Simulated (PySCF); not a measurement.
Isomers of C7H9FN2, mass 140.075 u with the commonest isotopes. Method: PBE0/pcSseg-1 in PySCF (dipole) on a GFN2-xTB geometry, gas phase. One conformer each, none proved a minimum here; rigid rotors.

**Question.** Order these by rotational constant B, largest first.
A. `[CH3:1][NH:2][NH:3][c:4]1[cH:5][cH:6][c:7]([F:8])[cH:9][cH:10]1` with C1–N2–N3–C4 91°, N2–N3–C4–C5 23°
B. `[CH3:1][CH2:2][C@@H:3]([F:4])[c:5]1[cH:6][n:7][cH:8][n:9][cH:10]1` with C1–C2–C3–F4 -64°, C2–C3–C5–C6 -102°
C. `[CH3:1][NH:2][NH:3][c:4]1[cH:5][cH:6][cH:7][c:8]([F:9])[cH:10]1` with C1–N2–N3–C4 -92°, N2–N3–C4–C5 -23°
D. `[CH3:1][CH:2]([CH3:3])[c:4]1[cH:5][n:6][n:7][c:8]([F:9])[cH:10]1` with C1–C2–C4–C5 -63°

**Answer.** B (919.2 MHz), D (833.0 MHz), C (756.3 MHz), A (691.2 MHz).

**Question.** Order these by rotational constant A, smallest first.
A. `[CH3:1][NH:2][NH:3][c:4]1[cH:5][cH:6][cH:7][c:8]([F:9])[cH:10]1` with C1–N2–N3–C4 -92°, N2–N3–C4–C5 -23°
B. `[CH3:1][CH2:2][C@@H:3]([F:4])[c:5]1[cH:6][n:7][cH:8][n:9][cH:10]1` with C1–C2–C3–F4 -64°, C2–C3–C5–C6 -102°
C. `[CH3:1][NH:2][NH:3][c:4]1[cH:5][cH:6][c:7]([F:8])[cH:9][cH:10]1` with C1–N2–N3–C4 91°, N2–N3–C4–C5 23°
D. `[CH3:1][CH:2]([CH3:3])[c:4]1[cH:5][n:6][n:7][c:8]([F:9])[cH:10]1` with C1–C2–C4–C5 -63°

**Answer.** B (2534 MHz), D (2745 MHz), A (3030 MHz), C (3750 MHz).

**Question.** Order these by dipole moment, largest first.
A. `[CH3:1][CH2:2][C@@H:3]([F:4])[c:5]1[cH:6][n:7][cH:8][n:9][cH:10]1` with C1–C2–C3–F4 -64°, C2–C3–C5–C6 -102°
B. `[CH3:1][CH:2]([CH3:3])[c:4]1[cH:5][n:6][n:7][c:8]([F:9])[cH:10]1` with C1–C2–C4–C5 -63°
C. `[CH3:1][NH:2][NH:3][c:4]1[cH:5][cH:6][c:7]([F:8])[cH:9][cH:10]1` with C1–N2–N3–C4 91°, N2–N3–C4–C5 23°
D. `[CH3:1][NH:2][NH:3][c:4]1[cH:5][cH:6][cH:7][c:8]([F:9])[cH:10]1` with C1–N2–N3–C4 -92°, N2–N3–C4–C5 -23°

**Answer.** B (5.50 D), C (4.28 D), D (3.76 D), A (2.65 D).

| SMILES | point group | Ia (u·Å²) | Ib (u·Å²) | Ic (u·Å²) | κ | μa (D) | μb (D) | μc (D) |
| --- | --- | --- | --- | --- | --- | --- | --- | --- |
| CNNc1cccc(F)c1 | C1 | 166.82 | 668.23 | 778.71 | -0.91 | 3.66 | 0.71 | 0.45 |
| CC[C@@H](F)c1cncnc1 | C1 | 199.47 | 549.79 | 581.49 | -0.94 | 2.02 | 1.68 | 0.33 |
| CNNc1ccc(F)cc1 | C1 | 134.76 | 731.19 | 808.51 | -0.96 | 4.07 | 1.13 | 0.69 |
| CC(C)c1cnnc(F)c1 | near Cs | 184.12 | 606.66 | 682.66 | -0.91 | 4.83 | 2.64 | 0.05 |

Cost: 4 timed runs behind this (PBE0/pcSseg-1 NMR shielding; inputs of 19 atoms) took 40 s to 1.7 min of wall time each, on one thread of Arm Neoverse N1 (where recorded). Some hosts were shared, so the times are rough.
